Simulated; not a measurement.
Values are calculated unless marked as measured or tabulated.
All-electron atom: Pa24+ in [Kr] 4d10 4f14 5s2 5p5 (the NIST ground configuration).

Code: a radial shooting solver on a logarithmic mesh with Libxc functionals. Model: non-relativistic Kohn-Sham, PBE, spin-polarised, spherical densities, point nucleus; open shells are filled with parallel spins first (spin-orbit coupling, left out, can overturn this in heavy ions); relativity is left out, which matters for an element this heavy.

Energy parts (eV):
part                       energy
total                  -674604.87
kinetic                 674493.43
electron-nucleus      -1560897.10
Hartree                 222814.33
exchange-correlation    -11015.52

Orbitals (lengths in bohr, moments of r in powers of bohr):
orbital  occ.  eigenvalue (eV)      <r^2>      <r>  <1/r>
1s up       1        -98782.82  0.0003689  0.01662  90.44
1s down     1        -98782.54  0.0003689  0.01662  90.44
2s up       1        -17570.26   0.005669  0.06957  21.44
2s down     1        -17570.12   0.005669  0.06957  21.44
2p up       3        -17012.28   0.004163  0.05867  21.48
2p down     3        -17012.04   0.004163  0.05867  21.48
3s up       1        -4832.348    0.03418   0.1733  8.438
3s down     1        -4832.186    0.03417   0.1733  8.438
3p up       3        -4560.473    0.03119   0.1643  8.402
3p down     3        -4560.270    0.03119   0.1643  8.402
3d up       5        -4053.502    0.02361   0.1424  8.352
3d down     5        -4053.303    0.02361   0.1424  8.352
4s up       1        -1620.501     0.1526   0.3686  3.833
4s down     1        -1620.175     0.1526   0.3685  3.833
4p up       3        -1495.287     0.1531   0.3678  3.759
4p down     3        -1494.934     0.1530   0.3678  3.759
4d up       5        -1262.336     0.1514   0.3635  3.613
4d down     5        -1261.962     0.1513   0.3633  3.614
4f up       7        -940.5330     0.1409   0.3484  3.386
4f down     7        -940.1481     0.1407   0.3482  3.387
5s up       1        -736.2957     0.5648   0.7130  1.920
5s down     1        -734.2117     0.5648   0.7130  1.921
5p up       3        -683.8169     0.5951   0.7308  1.858
5p down     2        -681.7374     0.5954   0.7309  1.858

The highest occupied level is 5p down at -681.74 eV. The density falls to 0.001 e/bohr^3 at r = 1.62 bohr. Summed over all electrons, <r^2> = 9.342 bohr^2, which gives a Langevin (diamagnetic) susceptibility term of -7.4 x 10^-6 cm^3/mol. Virial ratio -V/T = 2.00017. The electron density at the nucleus is 5.439e+05 e/bohr^3. The spin density at the nucleus is -1.1851 e/bohr^3 (1s -0.7738, 2s 0.1035, 3s 0.1945, 4s -0.0708, 5s -0.6386). For comparison, the ionisation energy in NIST's Atomic Spectra Database is 720 eV (theoretical). In exact Kohn-Sham theory the highest level is minus the ionisation energy, but local and semilocal functionals leave it too shallow, through self-interaction and a potential that decays too fast; potentials with the right tail come closer. Spin moment in Bohr magnetons: 1.

The calculation behind this took 0.22 s of wall time on one thread (processor not recorded).
